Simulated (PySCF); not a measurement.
## Spin–spin coupling constants

Geometry:
```csv
atom,x (Å),y (Å),z (Å)
Cu1,0.000,-0.063,1.742
As2,-0.031,-0.072,4.064
H3,-1.092,-0.843,4.815
H4,-0.188,1.231,4.814
H5,1.156,-0.589,4.844
C6,0.009,-0.017,-0.166
C7,-1.182,-0.084,-0.916
C8,-1.187,-0.047,-2.312
C9,0.013,0.059,-3.013
C10,1.211,0.127,-2.303
C11,1.201,0.089,-0.908
H12,-2.147,-0.168,-0.404
H13,-2.135,-0.102,-2.856
H14,0.014,0.088,-4.106
H15,2.160,0.210,-2.841
H16,2.164,0.145,-0.388
```

Method: PBE/pcJ-1 (pcSseg-1 on As, pcSseg-1 on Cu) (without the spin–dipole term)//PBE0-D3(BJ)/def2-SVP, PySCF 2.14.0 with density-fitted response routines; isolated molecule, single conformer, non-relativistic. Couplings are averaged over pairs made equivalent by symmetry, fast rotation or ring inversion, so a value needn't be that of the named pair in this geometry, while other rotamers aren't included; one pair stands for each set, and the list holds those of at least 1.5 Hz over up to four bonds.

Isotopes: $^{13}$C, $^{1}$H.

```
    pair  bonds  J (Hz)
  C6, C7      1       ?
  C7, C8      1    51.7
 C7, H12      1   149.7
  C8, C9      1    54.6
 C8, H13      1   149.0
 C9, H14      1       ?
  H3, H4      2       ?
  C6, C8      2    -2.7
 C6, H12      2       ?
 C7, C11      2    -1.5
 C7, H13      2     2.1
 C8, H12      2     3.1
 C8, H14      2     1.9
 C9, H13      2       ?
  H3, C6      3     1.6
  C6, C9      3       ?
 C6, H13      3     6.1
 C7, C10      3    11.4
 C7, H14      3     6.8
 C7, H16      3       ?
 C8, H15      3     7.0
 C9, H12      3       ?
H12, H13      3     7.5
H13, H14      3     7.6
```

Problem. Estimate the withheld couplings, with signs.

Solution. 
- $^{1}J$(C6,C7) = 42.7 Hz (bond length 1.408 Å)
- $^{1}J$(C9,H14) = 150.6 Hz (bond length 1.093 Å)
- $^{2}J$(H3,H4) = -9.0 Hz
- $^{2}J$(C6,H12) = 5.9 Hz (angle at C7 120°)
- $^{2}J$(C9,H13) = 2.0 Hz (angle at C8 120°)
- $^{3}J$(C6,C9) = 7.6 Hz
- $^{3}J$(C7,H16) = 10.5 Hz (dihedral angle 180°)
- $^{3}J$(C9,H12) = 7.5 Hz (dihedral angle 180°)

Relativistic effects of the heavier atoms present are left out.

The PySCF run behind this (16 atoms in its input) took 2 min (wall time) on one thread of Arm Neoverse V1, with a peak memory of 1.4 GiB. The host was shared with other jobs.
